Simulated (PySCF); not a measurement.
Species: WS(OMe)4, C4H12O4SW (singlet state).
SMILES: `C[O][W](=[S])([O]C)([O]C)[O]C`

The closed-shell ground state was solved at several levels (PySCF, density fitting, gas phase). Isolated species at its PBE0-D3(BJ)/def2-SVP geometry, gas phase. Atoms past krypton carry effective core potentials; spin–orbit coupling is left out.

| level | basis functions | HOMO (eV) | LUMO (eV) | gap (eV) | dipole (D) |
| --- | --- | --- | --- | --- | --- |
| PBE0/def2-SVPD | 330 | -7.10 | -2.14 | 4.96 | 4.00 |
| wB97X-D/pcSseg-1 (def2-TZVP on W) | 260 | -8.81 | -0.26 | 8.55 | 4.46 |

What might PBE0/pcSseg-1 (def2-TZVP on W) (260 basis functions) give for the same quantities?

HOMO -7.00 eV, LUMO -2.00 eV, gap 5.00 eV, dipole 4.38 D.

Over all these levels, which gives the widest orbital gap and which the narrowest?

wB97X-D/pcSseg-1 (def2-TZVP on W) (range-separated hybrid) has the widest, 8.55 eV, and PBE0/def2-SVPD (global hybrid, 25 % exact exchange) the narrowest, 4.96 eV. Functional and basis both differ between the two, so the spread mixes both effects.

How far do the dipole and the HOMO energy spread over the levels?

The dipole runs from 4.00 to 4.46 D (mean 4.28 D) and the HOMO from -8.81 to -7.00 eV.

Wall-clock times with 22 atoms in the input: wB97X-D/pcSseg-1 W:def2-TZVP NMR shielding, 98 s; PBE0/pcSseg-1 W:def2-TZVP NMR shielding, 1.7 min; TDDFT PBE0/def2-SVPD, 3 min. They ran on one thread of Arm Neoverse V1. The times give a sense of scale, and aren't a controlled comparison. The hosts were shared with other jobs, which can slow a run.
